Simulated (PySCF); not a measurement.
**Calculated NMR data**

- GFN2-xTB structure
- shieldings: GIAO PBE0/pcSseg-1
- program: PySCF
- one conformer, rapidly exchanging positions averaged, no relativistic terms, isolated molecule

Scale: 1H (31.72 ppm), 13C (186.93 ppm) against TMS (reference shieldings calculated alike). Where no couplings were computed, multiplicities follow the n + 1 count of equivalent neighbours, and m marks all less simple cases (inequivalent or close neighbours, rings, F or P nearby). Shifts are as computed. Against solution values, carbons near 30 ppm lie about +3 ppm off and those near 130 ppm about +5 ppm. Of 1211 compounds with measured shifts, 218 miss one by over three times the rms of a fit or turn the order of signals round; such compounds aren't used in these exercises.

**1.** `C=C(C)COC(=O)OC`, C$_{6}$H$_{10}$O$_{3}$. 1H NMR (500 MHz, computed): δ 5.36 (m, 1H), 5.34 (m, 1H), 4.50 (s, 2H), 3.90 (s, 3H), 2.01 (s, 3H). 13C{1H} NMR (computed): δ 163.4, 150.1, 121.9, 75.9, 56.3, 23.1.

**2.** `InChI=1S/C5H7NOSi/c6-3-5-1-2-8-7-4-5/h1H,2,4,8H2`. 1H NMR (500 MHz, computed): δ 7.37 (t, 1H), 4.89 (m, 2H), 4.74 (s, 2H), 1.84 (m, 2H). 13C{1H} NMR (computed): δ 155.5, 123.0, 121.8, 66.7, 16.2.

Run times: of two timed runs behind this (PBE0/pcSseg-1 NMR shielding; inputs of 15 to 19 atoms), the shorter needed 33 s of wall time and the longer 95 s, on one thread of Intel Xeon at 2.5 GHz (where recorded). Some hosts were shared with other jobs.
